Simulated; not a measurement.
Born–Oppenheimer molecular dynamics of Cl₂FGeH (5 atoms, charge 0, multiplicity 1). It starts from a relaxed structure.

Method: RKS PBE-D4/def2-SVP.

```json
{
 "ensemble": "NVT, Langevin thermostat",
 "time step": "0.5 fs",
 "steps asked": "300",
 "set temperature": "100 K",
 "friction": "1 /fs",
 "seed": "136483"
}
```

First frame:

```xyz
5
Properties=species:S:1:pos:R:3
Ge -0.055 -0.008 0.015
Cl 0.009 0.025 2.163
F 1.596 0.028 -0.547
Cl -1.005 1.781 -0.704
H -0.737 -1.279 -0.522
```

Task: What does the run give?

Result: All steps were run.

- steps done: 300
- time covered: 150 fs
- mean temperature over the second half: 100 K
- spread of the potential energy over the second half: 1.2 meV per atom
- mean potential energy of the second half above the start: 4.7 meV per atom

A run of 0.15 ps of so small a system gives no equilibrium averages. The friction is so strong that the motion is overdamped, so the time scale means little.

Task: What happens to the structure?

Result: The same pairs are bonded in the first frame and the last. Pairs count as bonded within 1.25 times the sum of covalent radii (0.12 Å more for H–H). The details hang on the random start.

Task: How do temperature and energy run in time?

Result: 
| time (fs) | T (K) | potential energy less start (eV) |
| --- | --- | --- |
| 0 | 80 | 0.000 |
| 14 | 67 | 0.015 |
| 28 | 72 | 0.016 |
| 42 | 103 | 0.009 |
| 56 | 76 | 0.027 |
| 70 | 189 | 0.017 |
| 84 | 89 | 0.011 |
| 98 | 57 | 0.032 |
| 112 | 65 | 0.029 |
| 126 | 102 | 0.020 |
| 140 | 194 | 0.023 |

Time of the run: 11 min on 1 thread of AMD EPYC 7R43 64-Core Processor (Zen 3) (shared host), peak memory 0.13 GiB.
